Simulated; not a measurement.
Start from `C#[C][Hf]([F])([F])[F]` and change one atom or group to get `C[N](C)[Hf]([F])([F])[F]`.

PBE0-D4/def2-TZVP geometries, multiplicity 1. Each molecule was computed in one conformer, which needn't be the lowest.

Elements past krypton have def2 core potentials.

| property | `C#[C][Hf]([F])([F])[F]` |
| --- | --- |
| size of the dipole moment (ωB97M-V/def2-TZVPP) / D | 1.41 |
| LUMO energy (PBE0/def2-TZVPP) / eV | -1.68 |
| HOMO energy (PBE/def2-TZVPP) / eV | -7.51 |
| LUMO energy (B3LYP/def2-TZVPP) / eV | -1.92 |
| HOMO–LUMO gap (PBE/def2-TZVPP) / eV | 4.99 |
| HOMO energy (PBE0/def2-TZVPP) / eV | -8.74 |

**Question.** Give the same properties after the change, and the shifts. (An estimate is asked.)

**Answer.** The calculation gave: 
```csv
property,`C[N](C)[Hf]([F])([F])[F]`,shift
size of the dipole moment (ωB97M-V/def2-TZVPP) / D,2.51,1.10
LUMO energy (PBE0/def2-TZVPP) / eV,-0.39,1.29
HOMO energy (PBE/def2-TZVPP) / eV,-5.70,1.81
LUMO energy (B3LYP/def2-TZVPP) / eV,-0.71,1.21
HOMO–LUMO gap (PBE/def2-TZVPP) / eV,4.46,-0.53
HOMO energy (PBE0/def2-TZVPP) / eV,-7.00,1.74
```

With PBE0 the HOMO rises by 1.74 eV and the LUMO rises by 1.29 eV, so the gap narrows by about 0.45 eV. PBE moves the HOMO by 1.81 eV and ωB97M-V by 1.71 eV. Dipoles are sizes alone; their direction can turn.

B3LYP here is the variant with VWN-RPA as its local correlation; programs differ in this.

Positive LUMOs are unbound, so they and the gaps depend on the basis.

Wall times of runs on species here (7 to 13 atoms): PBE0-D4/def2-TZVPP single point (2 runs), 2.7 to 3.8 s each on 2 to 4 threads, plus one NVIDIA H100 GPU for one of the runs; PBE0-D4/def2-TZVP vibrational analysis (2 runs), 1.7 to 3.4 min each on 2 to 4 threads, plus one NVIDIA H100 GPU for one of the runs. They ran on AMD EPYC 7R13 or Arm Neoverse V1. The hosts and some GPUs were shared, and the program was a development build.
